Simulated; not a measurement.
Born–Oppenheimer molecular dynamics of Cl$_{2}$FH$_{6}$NSi (11 atoms, charge 0, multiplicity 1). It starts from a rough guess of a transition structure, not a stationary point.

Theory: UHF/STO-3G.

```yaml
ensemble: NVE (velocity Verlet)
time_step: 0.5 fs
steps_asked: 150
starting_velocities_drawn_for: 600 K
seed: 160589
```

Frames 0.5 fs apart, positions in Å, forces in eV/Å.

Velocities at 65 fs (Å/ps):

```
Si 2.58 -4.90 -5.63
Cl -3.85 5.58 -6.87
H -8.56 8.98 19.92
H 15.97 -44.57 -33.06
Cl -1.45 -0.35 2.84
H 1.90 32.01 4.20
F 1.42 -0.10 3.21
H -24.85 -9.43 47.07
N 12.28 -3.06 14.17
H -45.00 23.46 70.84
H -22.16 -13.20 -67.83
```

```xyz
11
Properties=species:S:1:pos:R:3:forces:R:3 time_fs=65 energy_less_start_eV=-0.948 T=1407
Si -0.501 1.170 -1.524 2.69 -0.23 2.32
Cl -0.125 -0.980 -1.516 -0.76 1.21 0.21
H -0.561 1.298 -2.904 -0.17 0.12 -1.22
H -1.385 2.136 -0.985 -1.22 -0.71 0.07
Cl 1.306 2.162 -0.977 0.14 -0.19 -0.89
H 0.146 0.135 1.262 -2.50 2.54 -4.03
F -0.361 0.860 0.587 2.05 -3.79 3.55
H -0.348 -1.684 2.118 -1.64 -1.41 0.76
N 0.547 -1.382 1.814 4.77 2.34 -0.34
H 0.927 -1.979 0.976 -0.94 1.51 3.20
H 1.233 -1.245 2.691 -2.43 -1.38 -3.64
11
Properties=species:S:1:pos:R:3:forces:R:3 time_fs=65.5 energy_less_start_eV=-1.333 T=1727
Si -0.500 1.168 -1.526 3.10 -0.63 2.24
Cl -0.127 -0.977 -1.519 -0.75 1.17 0.23
H -0.565 1.303 -2.895 -0.14 0.13 -1.58
H -1.379 2.113 -1.001 -1.65 -0.27 0.41
Cl 1.305 2.162 -0.975 0.11 -0.20 -0.88
H 0.144 0.154 1.260 -2.41 2.37 -3.88
F -0.360 0.859 0.589 1.95 -3.55 3.48
H -0.363 -1.690 2.143 -0.06 -0.76 0.22
N 0.553 -1.383 1.821 1.38 2.35 0.18
H 0.903 -1.965 1.015 -0.23 0.54 1.76
H 1.219 -1.253 2.652 -1.30 -1.14 -2.17
11
Properties=species:S:1:pos:R:3:forces:R:3 time_fs=66 energy_less_start_eV=-1.532 T=1891
Si -0.498 1.165 -1.529 3.48 -1.00 2.00
Cl -0.129 -0.974 -1.523 -0.73 1.13 0.25
H -0.570 1.308 -2.890 -0.11 0.14 -1.80
H -1.376 2.089 -1.017 -2.06 0.15 0.73
Cl 1.305 2.162 -0.974 0.07 -0.21 -0.88
H 0.137 0.178 1.248 -2.12 1.99 -3.45
F -0.359 0.859 0.591 1.65 -3.07 3.16
H -0.377 -1.698 2.167 1.38 -0.15 -0.30
N 0.560 -1.384 1.828 -2.63 2.62 0.54
H 0.879 -1.950 1.059 0.64 -0.84 -0.25
H 1.202 -1.264 2.609 0.43 -0.76 0.00
11
Properties=species:S:1:pos:R:3:forces:R:3 time_fs=66.5 energy_less_start_eV=-1.427 T=1801
Si -0.496 1.163 -1.531 3.77 -1.26 1.64
Cl -0.131 -0.971 -1.526 -0.71 1.08 0.26
H -0.575 1.313 -2.890 -0.06 0.13 -1.86
H -1.379 2.065 -1.030 -2.39 0.49 1.02
Cl 1.304 2.162 -0.973 0.03 -0.22 -0.86
H 0.124 0.208 1.227 -1.52 1.23 -2.60
F -0.357 0.857 0.594 1.04 -2.20 2.43
H -0.389 -1.707 2.192 2.48 0.37 -0.71
N 0.566 -1.385 1.835 -6.95 3.18 0.51
H 0.856 -1.938 1.101 1.56 -2.53 -2.65
H 1.186 -1.277 2.565 2.76 -0.27 2.83
11
Properties=species:S:1:pos:R:3:forces:R:3 time_fs=67 energy_less_start_eV=-1.067 T=1506
Si -0.494 1.160 -1.534 3.91 -1.37 1.19
Cl -0.133 -0.968 -1.529 -0.69 1.03 0.28
H -0.580 1.319 -2.894 -0.01 0.11 -1.76
H -1.387 2.043 -1.042 -2.59 0.69 1.22
Cl 1.303 2.161 -0.971 -0.01 -0.23 -0.85
H 0.107 0.240 1.201 -0.46 -0.10 -1.16
F -0.356 0.856 0.597 -0.01 -0.78 1.10
H -0.394 -1.714 2.214 3.18 0.75 -0.96
N 0.571 -1.385 1.842 -10.92 3.87 0.06
H 0.838 -1.931 1.138 2.30 -4.17 -4.89
H 1.177 -1.291 2.529 5.31 0.21 5.78
11
Properties=species:S:1:pos:R:3:forces:R:3 time_fs=67.5 energy_less_start_eV=-0.726 T=1229
Si -0.491 1.157 -1.536 3.85 -1.28 0.73
Cl -0.136 -0.965 -1.533 -0.66 0.96 0.30
H -0.586 1.325 -2.902 0.06 0.08 -1.50
H -1.401 2.023 -1.050 -2.61 0.73 1.31
Cl 1.303 2.161 -0.970 -0.05 -0.23 -0.83
H 0.090 0.272 1.172 1.13 -2.11 0.93
F -0.354 0.855 0.600 -1.58 1.29 -0.90
H -0.392 -1.720 2.235 3.46 0.95 -1.04
N 0.575 -1.384 1.849 -13.22 4.30 -0.51
H 0.824 -1.934 1.163 2.59 -5.12 -6.10
H 1.180 -1.304 2.506 7.05 0.44 7.62
11
Properties=species:S:1:pos:R:3:forces:R:3 time_fs=68 energy_less_start_eV=-0.706 T=1212
Si -0.489 1.154 -1.538 3.58 -1.00 0.31
Cl -0.138 -0.962 -1.536 -0.63 0.87 0.30
H -0.591 1.331 -2.914 0.13 0.03 -1.12
H -1.421 2.004 -1.055 -2.44 0.59 1.28
Cl 1.302 2.161 -0.969 -0.09 -0.23 -0.82
H 0.075 0.300 1.145 3.05 -4.51 3.39
F -0.353 0.853 0.603 -3.48 3.72 -3.29
H -0.381 -1.724 2.252 3.32 0.97 -0.94
N 0.576 -1.382 1.857 -12.65 4.10 -0.73
H 0.817 -1.950 1.173 2.32 -4.86 -5.69
H 1.200 -1.315 2.501 6.89 0.32 7.31
11
Properties=species:S:1:pos:R:3:forces:R:3 time_fs=68.5 energy_less_start_eV=-1.041 T=1489
Si -0.485 1.151 -1.540 3.09 -0.56 -0.05
Cl -0.140 -0.959 -1.540 -0.59 0.76 0.31
H -0.596 1.337 -2.929 0.21 -0.03 -0.67
H -1.448 1.986 -1.057 -2.07 0.32 1.14
Cl 1.301 2.161 -0.968 -0.12 -0.22 -0.80
H 0.067 0.316 1.126 4.61 -6.44 5.30
F -0.352 0.852 0.605 -5.02 5.65 -5.16
H -0.362 -1.725 2.268 2.76 0.79 -0.66
N 0.574 -1.380 1.864 -9.35 3.23 -0.60
H 0.815 -1.977 1.170 1.63 -3.49 -3.93
H 1.237 -1.327 2.514 4.83 -0.02 5.12
11
Properties=species:S:1:pos:R:3:forces:R:3 time_fs=69 energy_less_start_eV=-1.538 T=1903
Si -0.482 1.148 -1.542 2.45 -0.03 -0.32
Cl -0.142 -0.955 -1.543 -0.55 0.64 0.30
H -0.600 1.343 -2.945 0.30 -0.09 -0.19
H -1.479 1.970 -1.057 -1.56 -0.04 0.93
Cl 1.300 2.160 -0.967 -0.13 -0.20 -0.79
H 0.071 0.317 1.119 4.90 -6.76 5.56
F -0.352 0.852 0.607 -5.30 5.96 -5.41
H -0.337 -1.725 2.282 1.82 0.41 -0.19
N 0.572 -1.377 1.871 -4.72 2.04 -0.54
H 0.817 -2.012 1.157 0.82 -1.62 -1.69
H 1.285 -1.338 2.539 1.97 -0.31 2.34
11
Properties=species:S:1:pos:R:3:forces:R:3 time_fs=69.5 energy_less_start_eV=-1.939 T=2238
Si -0.478 1.145 -1.544 1.72 0.53 -0.50
Cl -0.144 -0.952 -1.546 -0.50 0.50 0.28
H -0.603 1.349 -2.961 0.37 -0.15 0.27
H -1.514 1.953 -1.054 -0.95 -0.43 0.67
Cl 1.300 2.160 -0.966 -0.14 -0.17 -0.78
H 0.086 0.301 1.126 3.70 -5.23 4.04
F -0.353 0.853 0.609 -4.09 4.42 -3.89
H -0.308 -1.723 2.295 0.55 -0.14 0.44
N 0.568 -1.374 1.878 -0.08 0.93 -0.82
H 0.822 -2.051 1.140 0.08 0.17 0.34
H 1.338 -1.350 2.570 -0.66 -0.44 -0.05
11
Properties=species:S:1:pos:R:3:forces:R:3 time_fs=70 energy_less_start_eV=-2.028 T=2314
Si -0.474 1.142 -1.546 0.95 1.05 -0.58
Cl -0.147 -0.948 -1.549 -0.45 0.35 0.26
H -0.606 1.354 -2.977 0.45 -0.20 0.68
H -1.551 1.935 -1.050 -0.31 -0.79 0.39
Cl 1.299 2.160 -0.965 -0.14 -0.14 -0.78
H 0.110 0.274 1.143 1.72 -2.81 1.71
F -0.354 0.854 0.609 -2.12 1.98 -1.59
H -0.277 -1.722 2.310 -0.87 -0.77 1.17
N 0.564 -1.371 1.884 3.89 0.12 -1.37
H 0.826 -2.090 1.124 -0.49 1.62 1.85
H 1.389 -1.363 2.600 -2.62 -0.43 -1.73
11
Properties=species:S:1:pos:R:3:forces:R:3 time_fs=70.5 energy_less_start_eV=-1.772 T=2105
Si -0.470 1.139 -1.548 0.19 1.51 -0.58
Cl -0.149 -0.945 -1.552 -0.39 0.19 0.24
H -0.608 1.359 -2.992 0.51 -0.24 1.02
H -1.589 1.915 -1.044 0.30 -1.09 0.12
Cl 1.298 2.159 -0.965 -0.12 -0.10 -0.78
H 0.138 0.239 1.164 -0.18 -0.53 -0.40
F -0.355 0.855 0.610 -0.23 -0.34 0.47
H -0.248 -1.722 2.327 -2.14 -1.35 1.85
N 0.561 -1.368 1.891 6.87 -0.42 -1.98
H 0.829 -2.125 1.112 -0.89 2.66 2.83
H 1.434 -1.377 2.627 -3.92 -0.30 -2.80
```

Of the whole run (75 fs, mean temperature of the second half 1709 K): The conserved energy stayed within 4.2 meV per atom of its start (net change -2.9 meV per atom), so there is no drift, though single steps change it by up to 49 meV in the whole system, a sign of fast motions only just resolved. The kinetic energy rose, since the run started high on the potential surface and went downhill. It ends in pieces (Cl2H2Si + FH + H3N), so much of that is their flight and rotation, not heat. A run of 0.075 ps of so small a system gives no equilibrium averages. The orbitals were unrestricted but ended closed-shell. Limits of this set-up: minimal basis.

The run took 2.7 min on 1 thread of Arm Neoverse V1, on a shared host, peak memory 0.12 GiB.
